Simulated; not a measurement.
Consider the ligand exchange at the Si–N bond: `[SiH3]N[CH2][GeH3]` + `C[Si](O)(O)Br` → `C[Si](O)(Br)O[SiH3]` + `N[CH2][GeH3]`.

Computed with an electronic-structure code on PBE0-D4/def2-TZVP structures; ΔE is electronic, products minus reactants. CCSD(T)/CBS is the MP2 limit (def2-TZVPP, def2-QZVPP) plus CCSD(T) − MP2 in def2-TZVPP, frozen cores. Functionals use def2-TZVPP. For Br, Ge outer-core shells are correlated without core-valence functions, which leaves a few kJ/mol of doubt a bond. Scalar relativity is left out up to krypton. Each species was taken in one conformer, which may not be the lowest.

`[SiH3]N[CH2][GeH3]`:

```xyz
13

Si   -0.573    2.129    0.361
N     0.046    0.537    0.547
C     0.434   -0.288   -0.580
Ge    0.205   -2.202   -0.174
H    -0.959    2.615    1.711
H     0.384    3.108   -0.239
H    -1.755    2.075   -0.541
H     0.518    0.308    1.407
H    -0.215   -0.060   -1.431
H     1.464   -0.109   -0.919
H    -1.286   -2.527    0.005
H     0.941   -2.507    1.145
H     0.797   -3.080   -1.292
```

`C[Si](O)(O)Br`:

```xyz
10

C    -0.474   -0.860   -1.033
Si    0.103    0.319    0.257
O     0.583   -0.399    1.646
O     1.344    1.161   -0.374
Br   -1.576    1.700    0.815
H    -1.336   -1.428   -0.679
H     0.330   -1.560   -1.274
H    -0.757   -0.327   -1.942
H    -0.025   -0.381    2.386
H     1.807    1.775    0.199
```

`C[Si](O)(Br)O[SiH3]`:

```xyz
13

C    -1.190    0.424    1.716
Si    0.166   -0.326    0.727
O     0.361   -1.865    1.222
Br    2.085    0.785    1.047
O    -0.145   -0.251   -0.863
Si    0.393    0.339   -2.299
H    -1.343    1.465    1.428
H    -0.954    0.387    2.781
H    -2.118   -0.126    1.544
H     1.118   -2.358    0.901
H    -0.596   -0.049   -3.333
H     1.718   -0.245   -2.631
H     0.504    1.818   -2.240
```

`N[CH2][GeH3]`:

Z-matrix (Å, degrees):
```
C
Ge 1 1.966
N 1 1.455 2 109.9
H 1 1.093 2 106.8 3 118.0
H 1 1.100 2 108.8 3 -126.9
H 2 1.540 1 110.4 3 173.0
H 2 1.542 1 108.9 3 53.8
H 2 1.536 1 110.6 3 -65.7
H 3 1.013 1 111.1 2 176.9
H 3 1.012 1 111.0 2 -64.1
```

Problem. Is it downhill or uphill in electronic energy at CCSD(T)/CBS, and by how much? (Estimate.)

Solution. The program gave: Downhill: ΔE = -60.8 kJ/mol.

Problem. What do these levels give: B97M-V, r2SCAN0-D4, revPBE, r2SCANh, LC-ωPBE, MP2/def2-SVP? (Estimate.)

Solution. The program gave: B97M-V -60.7, r2SCAN0-D4 -59.1, revPBE -49.5, r2SCANh -57.7, LC-ωPBE -54.9, MP2/def2-SVP -56.8 kJ/mol.

Largest T1 diagnostic among the species: 0.011.

From BLYP to BHLYP (50 % exact exchange), in def2-TZVPP and without D4, ΔE moves by −8.2 kJ/mol. In def2-TZVPP, CCSD(T) changes the Hartree–Fock value by +11.1 kJ/mol (the triples alone add +1.7 kJ/mol) and MP2 changes it by +12.3 kJ/mol.

Wall times of runs on species here (10 to 13 atoms): LC-wPBE/def2-TZVPP single point (4 runs), 2.5 to 17 s each on 2 to 4 threads, plus one NVIDIA H100 GPU for one of the runs; r2SCAN0-D4/def2-TZVPP single point (4 runs), 3.7 to 19 s each on 2 to 4 threads, plus one NVIDIA H100 GPU for one of the runs; MP2/def2-QZVPP single point (4 runs), 6.5 to 38 s each on 2 to 4 threads, plus one NVIDIA H100 GPU for 2 of the runs; PBE0-D4/def2-TZVP vibrational analysis (3 runs), 87 s to 2.3 min each on 2 to 4 threads, plus one NVIDIA H100 GPU for one of the runs. They ran on various AMD EPYC, Arm Neoverse and Intel Xeon processors (where recorded). Some hosts and some GPUs were shared, and the program was a development build.
